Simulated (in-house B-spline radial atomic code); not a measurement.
# RPA and G0W0 on PBE: Hs8+

Configuration [Rn] 5f14, mean-field start PBE. Computed with a B-spline radial code for spherical atoms: all electrons, scalar-relativistic (spin-free one-electron X2C), finite nucleus, each spin shell either full or empty, empty states to l = 9 with an (l + 1/2)⁻⁴ tail; G0W0 by contour deformation at full frequency.

Without the two-electron picture change, the correlation of inner shells comes somewhat too large for so heavy an element.

Command:
```bash
python run_gw.py task.json out
```
Settings (radii: box in bohr, nucleus in fm):
```
Z                        108
electrons                100
configuration            [Rn] 5f14
hamiltonian              x2c
method                   pbe,pbe
lmax                     9
rms_radius               5.96664
spin_polarised           False
box_radius               7.7
intervals                65
```

Time taken, with all properties: 5.7 s on 1 thread of Arm Neoverse V1 (shared host).

Energies (hartree):

```json
{"term": "mean-field total", "value": "-42602.09480"}
{"term": "Hartree-Fock functional on these orbitals", "value": "-42587.59939"}
{"term": "direct second order", "value": "-11.248"}
{"term": "second-order exchange", "value": "2.6995"}
{"term": "SOSEX correction", "value": "2.5607"}
```

(1) What is the RPA correlation energy, and what remains with SOSEX?

Quasi-particle levels (eV):

| level | occupied | mean field | Σx - vxc | Σc | QP weight | G0W0 |
| --- | --- | --- | --- | --- | --- | --- |
| 5f | yes | -147.42 | -13.72 | ? | ? | ? |
| 6p | yes | -149.05 | -9.41 | -1.06 | 0.971 | -159.51 |
| 6d | no | -97.20 | 8.29 | -1.94 | 0.979 | -90.85 |

G0W0 = mean field + (Σx - vxc) + Σc, with Σc (partial-wave tail included) taken at the quasi-particle energy. Only the outer levels were computed. Levels of low weight are left out.

(2) Where does G0W0 put 5f?

Answers

(1) RPA gives -9.9601 hartree (-2.71 eV per electron); RPA + SOSEX gives -7.3995, and the second-order doubles -8.5481 hartree (no singles). RPA lacks exchange-type terms and so overcorrelates at short range.

(2) At -159.96 eV, with Σc = 1.18 eV and a quasi-particle weight of 0.958. The tabulated removal energy is 159.9 ± 2.2 eV (NIST, tabulated theory); the calculation leaves out spin-orbit coupling, Breit and QED terms, and what these don't explain is the method's own error.
